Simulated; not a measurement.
Reactions of C2H5FSSi, SMILES `C[Si]1(F)CS1`.

Computed with an electronic-structure code on PBE0-D4/def2-TZVP structures; ΔE is electronic, products minus reactants. CCSD(T)/CBS adds triple-zeta CCSD(T) − MP2 to the extrapolated MP2 energy (def2 sets, frozen cores). This one scheme is used for every species, atoms too. No spin–orbit coupling; open shells (•) take unrestricted orbitals. Spin–orbit coupling would lower the free atoms: a little for C, F, S, Si. Each species was taken in one conformer, which may not be the lowest.

(1) Order these by ΔE at CCSD(T)/CBS, lowest first. (Estimate.)
A. `C[Si]1(F)CS1` + H₂ → `C[SiH]1CS1` + H–F
B. `C[Si]1(F)CS1` → `F[Si]1(S)CC1`
C. `C[Si]1(F)CS1` + `[SiH3]OBS` → `CSBO[SiH3]` + `F[SiH]1CS1`
D. `C[Si]1(F)CS1` → `F/C(S)=C\[SiH3]`
E. `C[Si]1(F)CS1` + H₂ → `F[SiH]1CS1` + CH₄
F. `C[Si]1(F)CS1` → 2 C• + F• + 5 H• + S• + Si•
G. `C[Si]1(F)CS1` + H₂O → `O[Si]1(F)CS1` + CH₄
H. `C[Si]1(F)CS1` + NH₃ → `N[Si]1(F)CS1` + CH₄

Largest T1 diagnostic: 0.013, for `[SiH3]OBS`.

Answers

(1) G (-0.98 eV), H (-0.62 eV), E (-0.13 eV), C (+0.64 eV), B (+0.78 eV), A (+1.20 eV), D (+3.48 eV), F (+40.06 eV).

Wall times of runs on species here (2 to 12 atoms): PBE0-D4/def2-TZVP relaxation (14 runs), 0.15 to 93 s each; PBE0-D4/def2-TZVP vibrational analysis (12 runs), 0.15 s to 3.3 min each. They ran on 2 to 4 threads of various AMD EPYC, Arm Neoverse and Intel Xeon processors (where recorded). Some hosts were shared with other jobs. The program was a development build.
